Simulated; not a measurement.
Species: Ds II. Configuration: [Hg] 5f14 6p(1/2: 2, 3/2: 3) 6d(3/2: 4, 5/2: 4) 7s2 (not the ground configuration). Method: Dirac Kohn-Sham, BLYP, spin-unpolarised, spherical densities, finite nucleus; Fermi nuclear charge, rms radius 6.05 fm (estimated from 0.836 A^(1/3) + 0.57 fm); computed with a radial shooting solver on a logarithmic mesh with Libxc functionals.

Normalised radial functions P(r) = r R(r) (large component), r in bohr:

r           7s1/2
0.002518   0.0683
0.004005   0.0673
0.006369   0.0492
0.01013    0.0058
0.01611   -0.0576
0.02562   -0.0982
0.04075   -0.0385
0.06481    0.1073
0.1031     0.0821
0.1639    -0.1655
0.2607     0.0009
0.4147     0.2383
0.6595    -0.2797
1.049     -0.1564
1.668      0.6161
2.653      0.6655
4.22       0.2363
6.711      0.0249

7s1/2: eigenvalue -17.221 eV, 6 radial nodes at r = 0.0106, 0.0464, 0.121, 0.260, 0.531, 1.15 bohr, <r> = 2.44 bohr, 90 % of the charge inside 3.54 bohr.

The run behind this took 0.43 s of wall time on one thread (processor not recorded).
